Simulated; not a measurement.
Values are calculated unless marked as measured or tabulated.
Question: These are the eigenvalues of the occupied orbitals of an atom or ion with whole-number occupations (eV). Level of theory: non-relativistic Kohn-Sham, LDA (Slater exchange, Perdew-Wang correlation), spin-unpolarised, spherical densities, point nucleus (a radial shooting solver on a logarithmic mesh with Libxc functionals).

orbital  eigenvalue
1s        -114480.9
2s        -20111.37
2p        -19504.84
3s        -5169.825
3p        -4867.878
3d        -4301.859
4s        -1342.237
4p        -1199.600
4d        -932.2292
4f        -558.8374
5s        -290.3313
5p        -232.7728
5d        -130.8233
6s         -38.0960
6p         -22.5958
5f         -12.2900
7s          -3.4220

Which element is it, and in what charge state? The configuration may be excited.

Answer: Z = 98, californium, charge 0: Cf in [Rn] 5f10 7s2. The list shows which subshells hold electrons but not how many an open one holds; the 1s level, -4207.1 hartree, gives Z - s = 91.7 by -(Z - s)^2/2, which with screening narrows Z to a few neighbours, and the depths of the outer levels then fix element, charge and occupations together.

The calculation behind this took 2.3 s of wall time on one thread (processor not recorded).
